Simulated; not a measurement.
Reactions of C2H6SSi, SMILES `C=C([SiH3])S`.

Isolated molecules relaxed with PBE0-D4/def2-TZVP; ΔE leaves out vibrations. CCSD(T)/CBS is the MP2 limit (def2-TZVPP, def2-QZVPP) plus CCSD(T) − MP2 in def2-TZVPP, frozen cores. This one scheme is used for every species, atoms too. Functionals use def2-TZVPP. B3LYP here is the variant with VWN-RPA as its local correlation; programs differ in this. Open shells (•) are unrestricted, without spin–orbit coupling. Spin–orbit coupling would lower the free atoms: a little for C, S, Si. Elements past krypton have def2 core potentials. For Sb outer-core shells are correlated without core-valence functions, so the limit isn't a true one: a few kJ/mol of doubt a bond, and 10 to 20 or more in all where bonds break to atoms. Each species was taken in one conformer, which may not be the lowest.

| reaction | CCSD(T)/CBS(def2) (kJ/mol) |
| --- | --- |
| `C=C([SiH3])S` + `O[SiH2]F` → `F[SiH2]O[SiH3]` + `C=CS` | ? |
| `C=C([SiH3])S` + `OC=S` → `C=C([SiH3])OC=S` + H₂S | 29 |
| `C=C([SiH3])S` + `CC#CS` → `CC#CS[SiH3]` + `C=CS` | -57 |
| `C=C([SiH3])S` + `OBF` → `FBO[SiH3]` + `C=CS` | -82 |
| `C=C([SiH3])S` → `[SiH3]/C=C\S` | 1 |
| `C=C([SiH3])S` + `O[Si]1(O)CO1` → `O[Si]1(O[SiH3])CO1` + `C=CS` | ? |
| `C=C([SiH3])S` + `[CH3][SbH2]` → `[SiH3][CH2][SbH2]` + `C=CS` | -4 |
| `C=C([SiH3])S` → `S[SiH]1CC1` | -61 |
| `C=C([SiH3])S` → 2 C• + 6 H• + S• + Si• | ? |
| `C=C([SiH3])S` → `CC([SiH3])=S` | -3 |

(1) Fill in the missing values. (Best estimate.)

Largest T1 diagnostic: 0.018, for `OC=S`.

Answers

(1) The calculation gave: `C=C([SiH3])S` + `O[SiH2]F` → `F[SiH2]O[SiH3]` + `C=CS`: -100.1 kJ/mol; `C=C([SiH3])S` + `O[Si]1(O)CO1` → `O[Si]1(O[SiH3])CO1` + `C=CS`: -100.0 kJ/mol; `C=C([SiH3])S` → 2 C• + 6 H• + S• + Si•: +3489.3 kJ/mol.

Wall times of runs on species here (3 to 12 atoms): PBE0-D4/def2-TZVPP single point (18 runs), 0.25 to 7 s each on 2 to 4 threads, plus one NVIDIA H100 GPU for one of the runs; PBE0-D4/def2-TZVP vibrational analysis (15 runs), 2.9 s to 3.8 min each on 2 to 4 threads. They ran on various AMD EPYC, Arm Neoverse and Intel Xeon processors (where recorded). Some hosts and some GPUs were shared with other jobs. The program was a development build.
